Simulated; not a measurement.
`[NH2][AlH][CH2][SiH3]` and `[SiH3][CH2][AlH][TeH]` differ in one atom or group.

PBE0-D4/def2-TZVP geometries, multiplicity 1. Each molecule was computed in one conformer, which needn't be the lowest.

Elements past krypton have def2 core potentials.

| property | `[NH2][AlH][CH2][SiH3]` |
| --- | --- |
| HOMO energy (ωB97M-V/def2-TZVPP) / eV | -9.89 |
| HOMO–LUMO gap (B3LYP/def2-TZVPP) / eV | 6.65 |
| HOMO–LUMO gap (PBE/def2-TZVPP) / eV | 4.98 |
| HOMO energy (PBE0/def2-TZVPP) / eV | -7.49 |
| LUMO energy (PBE0/def2-TZVPP) / eV | -0.40 |
| HOMO–LUMO gap (ωB97M-V/def2-TZVPP) / eV | 11.06 |

(1) Give the same properties after the change, and the shifts. (An estimate is asked.)

## Answers

(1) Computed: 
| property | `[SiH3][CH2][AlH][TeH]` | shift |
| --- | --- | --- |
| HOMO energy (ωB97M-V/def2-TZVPP) / eV | -8.79 | 1.10 |
| HOMO–LUMO gap (B3LYP/def2-TZVPP) / eV | 5.02 | -1.63 |
| HOMO–LUMO gap (PBE/def2-TZVPP) / eV | 3.72 | -1.26 |
| HOMO energy (PBE0/def2-TZVPP) / eV | -6.76 | 0.73 |
| LUMO energy (PBE0/def2-TZVPP) / eV | -1.36 | -0.96 |
| HOMO–LUMO gap (ωB97M-V/def2-TZVPP) / eV | 9.04 | -2.02 |

With PBE0 the HOMO rises by 0.73 eV and the LUMO falls by 0.96 eV, so the gap narrows by about 1.69 eV. PBE moves the HOMO by 0.35 eV and ωB97M-V by 1.10 eV.

B3LYP here is the variant with VWN-RPA as its local correlation; programs differ in this.

Spin–orbit coupling is left out; it splits and shifts lone-pair levels of the heavy atoms by tenths of an eV.

Positive LUMOs are unbound, so they and the gaps depend on the basis.

Wall-clock times of runs on species here (11 to 12 atoms): PBE0-D4/def2-TZVPP single point (2 runs), 3.6 to 4.1 s each; B97M-V/def2-TZVPP single point, 6 s; wB97M-V/def2-TZVPP single point (2 runs), 10 to 16 s each; PBE0-D4/def2-TZVP relaxation (2 runs), 68 s to 1.9 min each; PBE0-D4/def2-TZVP vibrational analysis, 2.4 min. They ran on 4 threads of Arm Neoverse V1 or virtual AMD Turin. The hosts were shared, and the program was a development build.
